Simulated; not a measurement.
Start from `CC(F)([SiH3])Cl` and change one atom or group to get `CC(C)(F)Cl`.

PBE0-D4/def2-TZVP geometries, multiplicity 1.

```tsv
property	`CC(F)([SiH3])Cl`
ideal-gas entropy at 298 K and 1 bar (rigid rotor, harmonic PBE0-D4/def2-TZVP) / J/(mol·K)	343
LUMO energy (PBE/def2-TZVPP) / eV	-0.92
HOMO–LUMO gap (ωB97M-V/def2-TZVPP) / eV	12.30
HOMO energy (PBE0/def2-TZVPP) / eV	-8.25
size of the dipole moment (B3LYP/def2-TZVPP) / D	1.99
HOMO–LUMO gap (B3LYP/def2-TZVPP) / eV	7.84
```

(1) Give the same properties after the change, and the shifts. (An estimate is asked.)

Answers

(1) Computed: 
```csv
property,`CC(C)(F)Cl`,shift
"ideal-gas entropy at 298 K and 1 bar (rigid rotor, harmonic PBE0-D4/def2-TZVP) / J/(mol·K)",318,-25
LUMO energy (PBE/def2-TZVPP) / eV,-0.42,0.50
HOMO–LUMO gap (ωB97M-V/def2-TZVPP) / eV,13.50,1.20
HOMO energy (PBE0/def2-TZVPP) / eV,-8.59,-0.34
size of the dipole moment (B3LYP/def2-TZVPP) / D,2.36,0.37
HOMO–LUMO gap (B3LYP/def2-TZVPP) / eV,8.75,0.91
```

With PBE0 the HOMO falls by 0.34 eV and the LUMO rises by 0.68 eV, so the gap widens by about 1.02 eV. PBE moves the HOMO by -0.26 eV and ωB97M-V by -0.43 eV. Dipoles are sizes alone; their direction can turn.

Positive LUMOs are unbound, so they and the gaps depend on the basis.

B3LYP here is the variant with VWN-RPA as its local correlation; programs differ in this.

Wall times of runs on species here (11 atoms): PBE0-D4/def2-TZVPP single point (2 runs), 2.9 to 3.5 s each; B97M-V/def2-TZVPP single point (2 runs), 9.5 to 10 s each; PBE0-D4/def2-TZVP relaxation (2 runs), 21 to 29 s each; PBE0-D4/def2-TZVP vibrational analysis (2 runs), 2.4 to 2.9 min each. They ran on 4 threads of Arm Neoverse V1 or Arm Neoverse V2. The hosts were shared, so the times are rough. The program was a development build.
